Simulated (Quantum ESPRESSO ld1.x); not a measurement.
Species: neutral mendelevium. Configuration: [Rn] 5f13 7s1 7d1 (not the ground configuration). All-electron calculation, non-relativistic Kohn-Sham, LDA (Slater exchange, Perdew-Zunger correlation), spin-polarised, spherical densities, point nucleus; open shells are filled with parallel spins first; relativity is left out, which matters for an element this heavy. Program: ld1.x of Quantum ESPRESSO 7.5.

Radial electron density D(r) = 4 pi r^2 rho(r):

```
   r/bohr * D(r) (the largest magnitude, 191, reaches the edge; | marks zero)
 0.001466 |   *
 0.001755 |     *
 0.002081 |       *
 0.002491 |         *
 0.002982 |            *
  0.00357 |                *
 0.004274 |                    *
 0.005117 |                        *
 0.006127 |                             *
 0.007335 |                                 *
 0.008781 |                                   *
  0.01051 |                                     *
  0.01259 |                                     *
  0.01507 |                                    *
  0.01804 |                                   *
   0.0216 |                                   *
  0.02586 |                                       *
  0.03096 |                                            *
  0.03669 |                                                  *
  0.04393 |                                                      *
   0.0526 |                                                     *
  0.06297 |                                                 *
  0.07539 |                                               *
  0.09025 |                                                 *
   0.1081 |                                                     *
   0.1294 |                                                    *
   0.1549 |                                            *
   0.1854 |                                      *
    0.222 |                                       *
   0.2658 |                                         *
   0.3182 |                                   *
   0.3809 |                       *
   0.4561 |               *
    0.546 |              *
   0.6472 |               *
   0.7748 |            *
   0.9276 |        *
    1.111 |     *
     1.33 |   *
    1.592 |  *
    1.906 | *
    2.282 |*
    2.732 *
     3.27 *
    3.915 *
    4.687 *
    5.612 *
    6.719 *
    8.044 *
     9.63 *
    11.41 *
    13.67 *
    16.36 *
    19.59 *
    23.45 *
    28.07 *
```

D(r) has 6 maxima, at r = 0.0113, 0.0462, 0.115, 0.261, 0.622, 8.98 bohr, and minima at 0.0190, 0.0754, 0.197, 0.499, 7.73 bohr, inside which lie 1.90, 11.45, 31.46, 61.98, 100.19 electrons.

Timing: the run behind this took 1.3 s of wall time on one thread (processor not recorded).
